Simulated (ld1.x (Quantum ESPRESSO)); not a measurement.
# How hard is this nitrogen PAW potential?

N, PAW, made with ld1.x (Quantum ESPRESSO) 7.5 (PBE, scalar-relativistic). Core [He], reference 2s2 2p2 (charge +1). Waves: 2s (bound): rcut 0.70, rcutus 0.85 bohr; 2s channel at -0.55 Ry: rcut 0.70, rcutus 0.85 bohr; 2p (bound): rcut 0.95, rcutus 1.05 bohr; 2p channel at 1.45 Ry: rcut 0.95, rcutus 1.05 bohr. Local part: all-electron potential smoothed inside 0.75 bohr (lloc = -1). Core correction: Bessel-smoothed model core inside 0.65 bohr. Augmentation charge: PSQ, inside the norm-conserving radii.

The pseudo-atom Hamiltonian at the reference potential is diagonalised in spherical Bessel functions j_l(qr) that vanish at 20 bohr, with q² up to the cutoff. All-electron valence levels (Ry): 2s -2.3859, 2p -1.5206.

Question: How do the lowest levels (Ry) of each channel move with the cutoff, and are there ghosts?

Answer:

| cutoff (Ry) | s #1 | s #2 | p #1 | p #2 | d #1 | d #2 | f #1 | f #2 | Σ f·Δε (mRy) |
| --- | --- | --- | --- | --- | --- | --- | --- | --- | --- |
| 8 | -2.3230 | -0.4041 | -0.9075 | -0.2017 | -0.1396 | -0.0464 | -0.0423 | 0.0673 | 1352.0 |
| 12 | -2.3270 | -0.4053 | -1.0761 | -0.2226 | -0.1400 | -0.0468 | -0.0423 | 0.0673 | 1006.9 |
| 21 | -2.3453 | -0.4070 | -1.3242 | -0.2510 | -0.1402 | -0.0471 | -0.0423 | 0.0673 | 474.1 |
| 30 | -2.3654 | -0.4094 | -1.4486 | -0.2640 | -0.1403 | -0.0471 | -0.0423 | 0.0673 | 185.2 |
| 45 | -2.3827 | -0.4116 | -1.5089 | -0.2702 | -0.1403 | -0.0471 | -0.0423 | 0.0673 | 29.9 |
| 55 | -2.3853 | -0.4120 | -1.5172 | -0.2711 | -0.1403 | -0.0472 | -0.0423 | 0.0673 | 8.1 |
| 80 | -2.3857 | -0.4121 | -1.5204 | -0.2714 | -0.1403 | -0.0472 | -0.0423 | 0.0673 | 1.0 |
| 100 | -2.3858 | -0.4121 | -1.5205 | -0.2714 | -0.1403 | -0.0472 | -0.0423 | 0.0673 | 0.6 |
| 400 | -2.3860 | -0.4121 | -1.5206 | -0.2714 | -0.1403 | -0.0472 | -0.0423 | 0.0673 | 0.0 |

Result: no extra level below or beside the all-electron valence levels (s, p, d, f tested); 10 mRy is reached at 55 Ry and 1 mRy at 80 Ry.

Run time: the calculation behind this needed 0.84 s of wall time on one thread (processor not recorded).
